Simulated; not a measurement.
Reactions of GaH3Se, SMILES `[GaH2][SeH]`.

Gas-phase electronic energies from the program, PBE0-D4/def2-TZVP geometries. CBS: MP2 limit from def2 TZ/QZ plus the TZ coupled-cluster correction, frozen cores. This one scheme is used for every species. Functionals use def2-TZVPP. Elements past krypton have def2 core potentials. For Ga, Sb, Se, Sn outer-core shells are correlated without core-valence functions, which leaves a few kJ/mol of doubt a bond. Scalar relativity is left out up to krypton. Each species was taken in one conformer, which may not be the lowest. Close contacts that the SMILES don't draw, and that count in the energies: Ga···O 2.18 Å in `C=C(O)[Se][GaH2]`.

| reaction | r2SCAN-D4 (kJ/mol) | CCSD(T)/CBS(def2) (kJ/mol) |
| --- | --- | --- |
| `[GaH2][SeH]` + `[OH][SnH]([F])[CH2]Cl` → `Cl[CH2][GaH][SeH]` + `[OH][SnH2][F]` | -6 | -5 |
| `[GaH2][SeH]` + `OCC(F)(F)F` → `FC(F)(F)C[O][GaH2]` + H₂Se | 45 | 44 |
| `[GaH2][SeH]` + `C#CO` → `OC#C[SeH]` + `[GaH3]` | 161 | 167 |
| `[GaH2][SeH]` + `OPO` → `OP(O)[SeH]` + `[GaH3]` | 84 | 96 |
| `[GaH2][SeH]` + `[OH][SbH2]` → `[GaH2][O][SbH2]` + H₂Se | 42 | 38 |
| `[GaH2][SeH]` + `C=C(O)CO` → `C=C(O)[Se][GaH2]` + CH₃OH | 37 | 32 |
| `[GaH2][SeH]` + `B[SiH](O)[SiH3]` → `O[SiH]([SiH3])[GaH2]` + `B[SeH]` | -6 | -7 |
| `[GaH2][SeH]` + `NB1CS1` → `[GaH2][NH]B1CS1` + H₂Se | 68 | 60 |
| `[GaH2][SeH]` + `[OH][AlH2]` → `[AlH2][O][GaH2]` + H₂Se | 37 | 37 |
| `[GaH2][SeH]` + `FBF` → `FB(F)[SeH]` + `[GaH3]` | 68 | 75 |

Largest T1 diagnostic: 0.016, for `[GaH2][O][SbH2]`.

Wall-clock times of runs on species here (3 to 11 atoms): PBE0-D4/def2-TZVPP single point (26 runs), 0.45 to 8.5 s each on 2 to 4 threads; PBE0-D4/def2-TZVP vibrational analysis (23 runs), 4.5 s to 4.6 min each on 2 to 4 threads, plus one NVIDIA H100 GPU for one of the runs. They ran on various AMD EPYC, Arm Neoverse and Intel Xeon processors (where recorded). Some hosts and some GPUs were shared, so the times are rough. The program was a development build.
